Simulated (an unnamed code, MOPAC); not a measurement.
System: H$_{4}$OBr, charge 1, multiplicity 1. SMILES: Br.[OH3+]

Atoms: Br1, H2, O3, H4, H5, H6. Bonds: Br1-H2, O3-H4, O3-H5, O3-H6.

Bond lengths (Å) and angles (degrees) optimised at AM1 with MOPAC; MNDO with MOPAC; HF/6-31G* with LANL2DZ past Ar with the unnamed code; PBE/6-31G* with LANL2DZ past Ar with the unnamed code; B3LYP/LANL2DZ with the unnamed code; B3LYP/6-31G* with LANL2DZ past Ar with the unnamed code, each started from the B3LYP-D3(BJ)/def2-TZVP structure (unnamed code) of the last column. A row stands for all coordinates that are equal there. 6-31G* holds six Cartesian d functions. No wavenumbers were computed at MNDO, PBE/6-31G* with LANL2DZ past Ar, B3LYP/LANL2DZ, so these may be saddle points.

| coordinate | AM1 | MNDO | HF/6-31G* with LANL2DZ past Ar | PBE/6-31G* with LANL2DZ past Ar | B3LYP/LANL2DZ | B3LYP/6-31G* with LANL2DZ past Ar | B3LYP-D3(BJ)/def2-TZVP |
|---|---|---|---|---|---|---|---|
| Br1-H2 | 1.441 | 1.450 | 1.441 | 1.478 | 1.467 | 1.467 | 1.434 |
| O3-H4 | 0.992 | 0.964 | 0.967 | 0.992 | 0.980 | 0.985 | 0.976 |
| O3-H6 | 1.090 | 0.965 | 0.986 | 1.059 | 1.033 | 1.035 | 1.049 |
| H4-O3-H5 | 107.2 | 114.8 | 112.4 | 109.4 | 118.6 | 110.7 | 111.9 |
| H4-O3-H6 | 109.3 | 114.8 | 112.8 | 110.5 | 120.6 | 111.7 | 113.6 |

Mean signed difference of all 4 bond lengths from B3LYP-D3(BJ)/def2-TZVP: AM1 0.020 Å, MNDO -0.023 Å, HF/6-31G* with LANL2DZ past Ar -0.019 Å, PBE/6-31G* with LANL2DZ past Ar 0.021 Å, B3LYP/LANL2DZ 0.006 Å, B3LYP/6-31G* with LANL2DZ past Ar 0.009 Å.
